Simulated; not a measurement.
`BN=CO` + `[NH2][GeH3]` → `B[NH][GeH3]` + `N=CO` at 600 K and 1 bar (ligand exchange at a B–N bond).

Program: an electronic-structure code. Geometries: PBE0-D4/def2-TZVP. ΔE: electronic, gas phase. CCSD(T)/CBS is the MP2 limit (def2-TZVPP, def2-QZVPP) plus CCSD(T) − MP2 in def2-TZVPP, frozen cores. This one scheme is used for every species. For Ge outer-core shells are correlated without core-valence functions, which leaves a few kJ/mol of doubt a bond. Scalar relativity is left out up to krypton. One conformer a species, not always the lowest.

```json
{"species": "`BN=CO`", "CCSD(T)/CBS energy (Eh)": "-195.12883", "H − E (kJ/mol)": "194.4", "S (J/(mol·K))": "351.0"}
{"species": "`[NH2][GeH3]`", "CCSD(T)/CBS energy (Eh)": "-2133.81884", "H − E (kJ/mol)": "167.5", "S (J/(mol·K))": "333.3"}
{"species": "`B[NH][GeH3]`", "CCSD(T)/CBS energy (Eh)": "-2159.24687", "H − E (kJ/mol)": "211.1", "S (J/(mol·K))": "380.1"}
{"species": "`N=CO`", "CCSD(T)/CBS energy (Eh)": "-169.71775", "H − E (kJ/mol)": "152.4", "S (J/(mol·K))": "293.9"}
```

H − E and S are ideal-gas, rigid-rotor, harmonic terms from PBE0-D4/def2-TZVP, for one conformer and one mirror image of each species. 1 Eh = 2625.50 kJ/mol, R = 8.31446 J/(mol·K).

Q: By hand: ΔE, ΔH, ΔS and ΔG.

A: ΔE = (-2159.24687) + (-169.71775) − (-195.12883) − (-2133.81884) = -0.01695 Eh = -44.5 kJ/mol. Δ(H − E) = 211.1 + 152.4 − 194.4 − 167.5 = 1.6, so ΔH = -42.9 kJ/mol. ΔS = 380.1 + 293.9 − 351.0 − 333.3 = -10.3 J/(mol·K). ΔG = -42.9 − 600 × (-10.3)/1000 = -36.7 kJ/mol.

Q: By hand: the equilibrium constant, and the temperature at which ΔG would vanish if ΔH and ΔS stayed fixed.

A: log₁₀ K = −ΔG/(RT ln 10) = 3.2. ΔG = 0 at ΔH/ΔS = 4165 K, far beyond where these terms or the molecules hold.

The number of gas molecules stays the same, so ΔS is small and ΔH decides. A doubt of 5 kJ/mol in ΔE shifts log₁₀ K by 0.4 here. Other conformers and mirror images would add mixing entropy, several J/(mol·K) or more a flexible species. These are equilibria of isolated gas molecules and say nothing of rates. Largest T1 diagnostic: 0.015 (customary marks: 0.02 for closed shells, 0.045 for open ones).

Wall-clock times of runs on species here (6 to 9 atoms): PBE0-D4/def2-TZVPP single point (4 runs), 0.85 to 3.5 s each; PBE0-D4/def2-TZVP relaxation (4 runs), 8 to 36 s each; MP2/def2-QZVPP single point (3 runs), 9 to 22 s each; CCSD(T)/def2-TZVPP single point (4 runs), 8 to 69 s each; PBE0-D4/def2-TZVP vibrational analysis (4 runs), 23 s to 2 min each; CCSD(T)/def2-QZVPP single point, 9.2 min. They ran on 2 threads of Arm Neoverse N1 or Arm Neoverse V2 (where recorded). Some hosts were shared with other jobs. The program was a development build.
